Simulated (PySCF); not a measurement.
Parent: `[CH:1]#[C:2][c:3]1[n:4][cH:5][n:6][cH:7][n:8]1`, C5H3N3.

Theory: PBE0-D3(BJ)/def2-SVP geometry optimisation, gas phase (PySCF 2.14.0). One conformer each, not checked by frequencies here.

```json
{"coordinate of the parent": "C1≡C2", "value": "1.211 Å"}
{"coordinate of the parent": "C2–C3", "value": "1.437 Å"}
{"coordinate of the parent": "C3–N4", "value": "1.337 Å"}
{"coordinate of the parent": "N4–C5", "value": "1.327 Å"}
{"coordinate of the parent": "C5–N6", "value": "1.330 Å"}
{"coordinate of the parent": "N6–C7", "value": "1.330 Å"}
{"coordinate of the parent": "C7–N8", "value": "1.327 Å"}
{"coordinate of the parent": "C3–N8", "value": "1.337 Å"}
{"coordinate of the parent": "C1–C2–C3", "value": "179.9°"}
{"coordinate of the parent": "C2–C3–N4", "value": "117.7°"}
{"coordinate of the parent": "C2–C3–N8", "value": "117.6°"}
{"coordinate of the parent": "N4–C3–N8", "value": "124.8°"}
{"coordinate of the parent": "C3–N4–C5", "value": "114.7°"}
{"coordinate of the parent": "N4–C5–N6", "value": "125.8°"}
{"coordinate of the parent": "C5–N6–C7", "value": "114.3°"}
{"coordinate of the parent": "N6–C7–N8", "value": "125.8°"}
{"coordinate of the parent": "C3–N8–C7", "value": "114.7°"}
```

Task: How does the shared frame change in `[CH3:1][Se:2][C:3]#[C:4][c:5]1[n:6][cH:7][n:8][cH:9][n:10]1`, C6H5N3Se? Atoms pair as C1 = C3, C2 = C4, C3 = C5, N4 = N10, C5 = C9, N6 = N8, C7 = C7, N8 = N6 (parent first).

Result: 
```
  parent   relative  value in the relative  change
   C1≡C2      C3≡C4                1.221 Å  +0.010
   C2–C3      C4–C5                1.426 Å  -0.011
   C3–N4     C5–N10                1.341 Å  +0.004
   N4–C5     N10–C9                1.325 Å  -0.002
   C5–N6      C9–N8                1.331 Å  +0.001
   N6–C7      N8–C7                1.331 Å  +0.001
   C7–N8      C7–N6                1.325 Å  -0.002
   C3–N8      C5–N6                1.341 Å  +0.004
C1–C2–C3   C3–C4–C5                 179.6°    -0.3
C2–C3–N4  C4–C5–N10                 117.8°    +0.1
C2–C3–N8   C4–C5–N6                 117.6°     0.0
N4–C3–N8  N10–C5–N6                 124.6°    -0.2
C3–N4–C5  C5–N10–C9                 114.6°    -0.1
N4–C5–N6  N10–C9–N8                 126.0°    +0.2
C5–N6–C7   C9–N8–C7                 114.1°    -0.2
N6–C7–N8   N8–C7–N6                 126.0°    +0.2
C3–N8–C7   C5–N6–C7                 114.7°     0.0
```

Of the parent's bonds, C1–C2 and C2–C3 change most and about equally (-0.011 to +0.010 Å). Bonds of the relative outside the shared frame: C1–Se2 1.950, Se2–C3 1.808 Å. Point group C2v → Cs.

Task: How does the shared frame change in `[CH3:1][C:2]#[C:3][c:4]1[n:5][cH:6][n:7][cH:8][n:9]1`, C6H5N3? Atoms pair as C1 = C2, C2 = C3, C3 = C4, N4 = N5, C5 = C6, N6 = N7, C7 = C8, N8 = N9 (parent first).

Result: 
| parent | relative | value in the relative | change |
| --- | --- | --- | --- |
| C1≡C2 | C2≡C3 | 1.214 Å | +0.003 |
| C2–C3 | C3–C4 | 1.432 Å | -0.005 |
| C3–N4 | C4–N5 | 1.340 Å | +0.003 |
| N4–C5 | N5–C6 | 1.326 Å | -0.001 |
| C5–N6 | C6–N7 | 1.330 Å | 0.000 |
| N6–C7 | N7–C8 | 1.330 Å | 0.000 |
| C7–N8 | C8–N9 | 1.326 Å | -0.001 |
| C3–N8 | C4–N9 | 1.340 Å | +0.003 |
| C1–C2–C3 | C2–C3–C4 | 179.9° | 0.0 |
| C2–C3–N4 | C3–C4–N5 | 117.9° | +0.2 |
| C2–C3–N8 | C3–C4–N9 | 117.7° | +0.1 |
| N4–C3–N8 | N5–C4–N9 | 124.4° | -0.4 |
| C3–N4–C5 | C4–N5–C6 | 114.8° | +0.1 |
| N4–C5–N6 | N5–C6–N7 | 125.9° | +0.1 |
| C5–N6–C7 | C6–N7–C8 | 114.1° | -0.2 |
| N6–C7–N8 | N7–C8–N9 | 125.9° | +0.1 |
| C3–N8–C7 | C4–N9–C8 | 114.8° | +0.1 |

Of the parent's bonds, C2–C3 changes most (-0.005 Å). Bonds of the relative outside the shared frame: C1–C2 1.449 Å.

Time and hardware: 3 timed runs behind this (PBE0-D3(BJ)/def2-SVP geometry optimisation; inputs of 11 to 15 atoms) needed 23 to 87 s of wall time each, on one thread of Arm Neoverse N1 or Arm Neoverse V1. The hosts were shared with other jobs, which can slow a run.
